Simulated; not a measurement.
Geometry (Å), basis def2-QZVPPD:
```xyz
2

Ca     0.00000     0.00000    -0.60864
F      0.00000     0.00000     1.35253
```

Output of a run of the program:

```
WARN dft: RAYON_NUM_THREADS=1 ignored (pool sized by the plan → 1); use --threads N
Functional definition: HF
integrals: 0.26 GiB planned
843 factors; integrals over basis functions are off by at most 1.4e-3 eV
mean field: 0.36 GiB planned
mean field evaluation 1: about -21123.8241 eV, gradient 2.8e1 eV
mean field evaluation 2: about -21123.8364 eV, gradient 2.8e1 eV
mean field evaluation 4: about -21125.0946 eV, gradient 1.4e0 eV
mean field evaluation 8: about -21125.1156 eV, gradient 4.6e-4 eV
mean field evaluation 16: about -21123.8241 eV, gradient 2.8e1 eV
mean field evaluation 32: about -21122.1020 eV, gradient 3.0e0 eV
mean field evaluation 64: about -21122.1404 eV, gradient 5.1e-1 eV
mean field evaluation 96: about -21122.1463 eV, gradient 2.0e-4 eV
mean field -21125.11559961 eV, -776.3336791680 hartree, gradient 1.9e-6 eV, S^2 0.000000; 1 other end points of the search recorded, 0 dependent functions left out; unrestricted orbitals would lower it
determinant -21125.11559961 eV, -776.3336791680 hartree, with singles and doubles -21134.15371963 eV, -776.6658239527 hartree
determinant -21122.14628402 eV, -776.2245588328 hartree, with singles and doubles -21131.12931288 eV, -776.5546790543 hartree
10 core orbitals not correlated, not the lowest: weight in the atoms' cores, before any rotation towards them, 0.843 or more for the frozen orbitals, at most 0.152 for the correlated occupied ones
reference -21125.11559961 eV, -776.3336791680 hartree; 5, 5 occupied and 121, 121 virtual orbitals, 843 factors
second order -8.85169541 eV of doubles, -0.00000000 eV of singles
coupled cluster: 0.48 GiB planned
cycle   1  -8.91552575 eV  change   -8.1e-1 eV  update   4.2e-2
cycle   2  -8.95704834 eV  change   -4.2e-2 eV  update   1.2e-2
cycle   3  -8.95505575 eV  change    2.0e-3 eV  update   7.1e-3
cycle   4  -8.95939790 eV  change   -4.3e-3 eV  update   2.9e-3
cycle   5  -8.96043591 eV  change   -1.0e-3 eV  update   9.6e-4
cycle   6  -8.96057214 eV  change   -1.4e-4 eV  update   4.0e-4
cycle   7  -8.96061620 eV  change   -4.4e-5 eV  update   1.8e-4
cycle   8  -8.96065407 eV  change   -3.8e-5 eV  update   7.4e-5
cycle   9  -8.96066920 eV  change   -1.5e-5 eV  update   3.5e-5
cycle  10  -8.96066203 eV  change    7.2e-6 eV  update   1.6e-5
cycle  11  -8.96066125 eV  change    7.8e-7 eV  update   7.4e-6
coupled cluster: 0.48 GiB planned
perturbative correction -0.28777781 eV, -0.0105756394 hartree
Total energy: -21134.36403867 eV, -776.6735530347 hartree
```

**Question.** Write an input that produces this run.

**Answer.** This is not unique; one that fits is 
```yaml
crystal:
  periodic: [false, false, false]
  atoms:
    - {symbol: Ca, position_ang: [-0.00000000, -0.00000000, -0.60863799]}
    - {symbol: F, position_ang: [0.00000000, 0.00000000, 1.35252886]}
basis:
  gaussian:
    orbitals: def2-QZVPPD.json
total_charge: -1
magnetization: {spin_polarized: false}
correlation: {method: ccsd_t, electrons: outside_noble_gas}
``` A basis named .json is the Basis Set Exchange file of that set.

Keys are those of the program.
